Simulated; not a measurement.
`CCB(C)O` + H₂ → `CBCC` + H₂O  (hydrogenolysis of a B–O bond)

Gas-phase electronic energies from the program, PBE0-D4/def2-TZVP geometries. CBS: MP2 limit from def2 TZ/QZ plus the TZ coupled-cluster correction, frozen cores. This one scheme is used for every species. Functionals use def2-TZVPP. B3LYP here is the variant with VWN-RPA as its local correlation; programs differ in this. HSE06 is defined as in plane-wave codes. Each species was taken in one conformer, which may not be the lowest.

| level | ΔE (kJ/mol) |
| --- | --- |
| B3LYP | 122.2 |
| HSE06 | 121.5 |
| CAM-B3LYP | 125.9 |
| RPA@PBE/def2-TZVPP | 125.9 |

(1) What does CCSD(T)/CBS give? (Best estimate.)

Largest T1 diagnostic among the species: 0.011.

Results:

(1) The calculation gave: +123.4 kJ/mol. The listed levels differ from it by -1.2, -1.9, 2.5, 2.5 kJ/mol.

The D4 term adds +4.8 kJ/mol with B3LYP and +2.6 kJ/mol with PBE0; it sums over pairs of atoms, weighted by their polarisabilities, and B3LYP, whose exchange is more repulsive, gets the larger term. From PBE to PBE0 (25 % exact exchange), in def2-TZVPP and without D4, ΔE moves by −3.5 kJ/mol.

CCSD(T)/CBS has its own doubt, a few kJ/mol and more with outer-core shells, so smaller differences from it don't rank the levels.

Wall-clock times of runs on species here (2 to 14 atoms): PBE0-D4/def2-TZVPP single point (4 runs), 0.05 to 3.1 s each; CCSD(T)/def2-TZVPP single point (4 runs), 0.1 s to 5.4 min each. They ran on 2 to 4 threads of Arm Neoverse V2 (where recorded). Some hosts were shared, and the program was a development build.
